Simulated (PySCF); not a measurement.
**Frontier orbitals and the lowest excitations**

Compound: trans-Ti(SMe2)2F4, C4H12F4S2Ti (singlet state).
Structure used (PBE0-D3(BJ)/def2-SVP), in Å, numbered top down from 1:
```xyz
23
C4H12F4S2Ti angstrom
Ti    -0.004    0.001   -0.002
S     -0.139   -0.027    2.569
C     -1.322   -1.381    2.729
C     -1.215    1.407    2.770
H     -2.136   -1.228    2.008
H     -1.690   -1.434    3.763
H     -0.778   -2.298    2.467
H     -2.041    1.337    2.049
H     -1.579    1.459    3.806
H     -0.605    2.287    2.532
S      0.123   -0.001   -2.578
C      1.236   -1.412   -2.752
C      1.273    1.380   -2.754
H      2.056   -1.308   -2.029
H      1.603   -1.471   -3.786
H      0.646   -2.303   -2.503
H      2.090    1.255   -2.031
H      1.641    1.430   -3.787
H      0.707    2.287   -2.503
F      1.799   -0.009   -0.059
F     -1.805    0.018    0.018
F      0.012    1.797    0.036
F     -0.014   -1.796    0.015
```

Method used: TDDFT CAM-B3LYP/def2-SVPD, vertical, gas phase, core orbitals frozen in the response (PySCF 2.14.0, density-fitted response routines).

Frontier orbitals with the atoms that hold most of them (Löwdin shares over 4%, at most four atoms; ? is withheld):

```
orbital  ε (eV)                               atoms
 HOMO-3  -11.37  F20 26%, F21 25%, F22 24%, F23 23%
 HOMO-2  -10.98     S11 25%, S2 23%, C13 7%, C12 7%
 HOMO-1   -9.83    S11 29%, S2 28%, Ti1 11%, C12 5%
   HOMO       ?                                   ?
   LUMO   -1.18                                   ?
 LUMO+1   -1.14             Ti1 79%, F21 8%, F20 8%
 LUMO+2   -0.39     Ti1 80%, F23 5%, F22 5%, F21 5%
```

(1) Give the leading atoms of the LUMO.

(2) Give the leading atoms of the HOMO.

(3) What is the HOMO energy, and the HOMO–LUMO gap?

Answers

(1) Ti1 (bonded to 4 F and 2 S) 78%; F22 (bonded to Ti) 9%; F23 (bonded to Ti) 9%. By element: titanium 78%, fluorine 17% or more.

(2) S2 (bonded to 2 C and Ti) 33%; S11 (bonded to 2 C and Ti) 32%; C4 (bonded to S and 3 H) 4%; C3 (bonded to S and 3 H) 4%. By element: sulfur 65%, carbon 9% or more.

(3) ε(HOMO) = -8.92 eV; the gap is 7.75 eV (0.2847 hartree).

The HOMO–LUMO gap is 7.75 eV. Where does the response calculation put the lowest singlet, and from which orbitals?

S1 is at 4.30 eV (f = 0.0043), 3.44 eV below the gap, made of HOMO→LUMO (98%). 

One configuration dominates each of S1, S2, S3 and S4. Which, and how do the shares of the two leading atoms of either orbital change from the occupied to the empty one?

- S1 (4.30 eV, f 0.0043), HOMO→LUMO (98%): S2 33% → at most 4%, S11 32% → at most 4%, Ti1 at most 5% → 78%, F22 at most 5% → 9%; the Löwdin share of titanium is at most 5% in HOMO and 78% in LUMO (ligand-to-metal charge transfer by this measure)
- S2 (4.34 eV, f 0.0068), HOMO→LUMO+1 (98%): S2 33% → at most 4%, S11 32% → at most 4%, Ti1 at most 5% → 79%, F21 at most 5% → 8%; the Löwdin share of titanium is at most 5% in HOMO and 79% in LUMO+1 (ligand-to-metal charge transfer by this measure)
- S3 (4.99 eV, f 0.0000), HOMO-1→LUMO (93%): S11 29% → at most 4%, S2 28% → at most 4%, Ti1 11% → 78%, F22 at most 5% → 9%; the Löwdin share of titanium is 11% in HOMO-1 and 78% in LUMO (ligand-to-metal charge transfer by this measure)
- S4 (5.04 eV, f 0.0000), HOMO-1→LUMO+1 (92%): S11 29% → at most 4%, S2 28% → at most 4%, Ti1 11% → 79%, F21 at most 5% → 8%; the Löwdin share of titanium is 11% in HOMO-1 and 79% in LUMO+1 (ligand-to-metal charge transfer by this measure)

The run took 6.1 min wall, 13 min CPU (with the writing of density and orbital grids) on an Intel Xeon Platinum 8259CL at 2.50 GHz with 2 threads (shared host), and the process peaked at 3.2 GiB of memory.
